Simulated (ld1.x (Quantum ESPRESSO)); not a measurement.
# Building the ultrasoft potential for Es (LDA (PZ), fully relativistic).

The input file (ld1.x (Quantum ESPRESSO) 7.5):

```
&input
   title='Es', zed=99., rel=2, dft='PZ', iswitch=3,
   config='[Rn] 5f11 6d0 7s2 7p0', rel_dist='average',
   nld=7, rlderiv=4.45, eminld=-6.0, emaxld=5.0, deld=0.02
 /
 &inputp
   pseudotype=3, tm=.true., lloc=-1, rcloc=3.40,
   nlcc=.true., new_core_ps=.true., rcore=0.65,
   which_augfun='PSQ', rmatch_augfun_nc=.true.,
   file_pseudopw='Es.UPF', file_wfcaegen='ae.wfc', file_wfcncgen='nc.wfc', file_beta='beta', file_chi='chi', file_wfcusgen='us.wfc'
 /
8
6S  1  0   2.00   0.00  1.70  2.10  0.0
7S  2  0   2.00   0.00  1.70  2.10  0.0
6P  2  1   6.00   0.00  2.80  3.20  0.0
7P  3  1   0.00   0.00  2.80  3.20  0.0
6D  3  2   0.00   0.00  3.70  4.10  0.0
6D  3  2   0.00   0.70  3.70  4.10  0.0
5F  4  3  11.00   0.00  1.00  1.05  0.0
5F  4  3   0.00   0.25  1.00  1.05  0.0
 &test
   configts(1)='5f11 6s2 6p6 6d0 7s2 7p0'
 /
```

Command:

```bash
ld1.x < Es.in > Es.out
```

Resulting log (shortened: banner, matrices, multipoles, cross overlaps and the repeated all-electron block are left out):

```
[... start of the log left out ...]
      Wfc-us  6D rcutus= 4.075  Estimated cut-off energy=    13.06 Ry
      Wfc-us  6D rcutus= 4.075  Estimated cut-off energy=    12.83 Ry
      Wfc-us  5F rcutus= 1.056  Estimated cut-off energy=   139.29 Ry
      Wfc-us  5F rcutus= 1.056  Estimated cut-off energy=   138.96 Ry
      Wfc-us  5F rcutus= 1.056  Estimated cut-off energy=   141.16 Ry
      Wfc-us  5F rcutus= 1.056  Estimated cut-off energy=   140.38 Ry

      Problem with multipole  1  0:  2  0 l3=  0      0.0000319
      Problem with multipole  7  2:  9  2 l3=  4     -0.0000261
      Problem with multipole  7  2: 10  2 l3=  4     -0.0000209
      Problem with multipole  8  2:  9  2 l3=  4     -0.0000263
      Problem with multipole  8  2: 10  2 l3=  4     -0.0000210
      Problem with multipole  9  2:  9  2 l3=  4      0.0000245
      Problem with multipole  9  2: 10  2 l3=  4      0.0000192
      Problem with multipole 10  2: 10  2 l3=  4      0.0000151

     Q pseudized with Bessel functions
     Expected ecutrho=     601.0677 due to l1=  3   l2=  3

     ------------------- End of pseudopotential generation -------------------

 classical turning point too close to mesh           7           0          -1
 classical turning point too close to mesh           7           1           1
 classical turning point too close to mesh           7           1          -2
     Computing logarithmic derivative in   4.47564

       Warning: n=1, l=0 expected 0 nodes, found 1
       Setting wfc to zero for this iteration
       (This warning will only be printed once per wavefunction)

 %%%%%%%%%%%%%%%%%%%%%%%%%%%%%%%%%%%%%%%%%%%%%%%%%%%%%%%%%%%%%%%%%%%%%%%%%%%%%%
     Error in routine chargeps (1):
     negative rho
 %%%%%%%%%%%%%%%%%%%%%%%%%%%%%%%%%%%%%%%%%%%%%%%%%%%%%%%%%%%%%%%%%%%%%%%%%%%%%%

     stopping ...
```

The run stopped because the pseudo-density turned negative during the self-consistent test, most likely because a state had been found with a wrong node count and its wave set to zero before.

The run took about 1.5 s on one core of a shared server CPU.
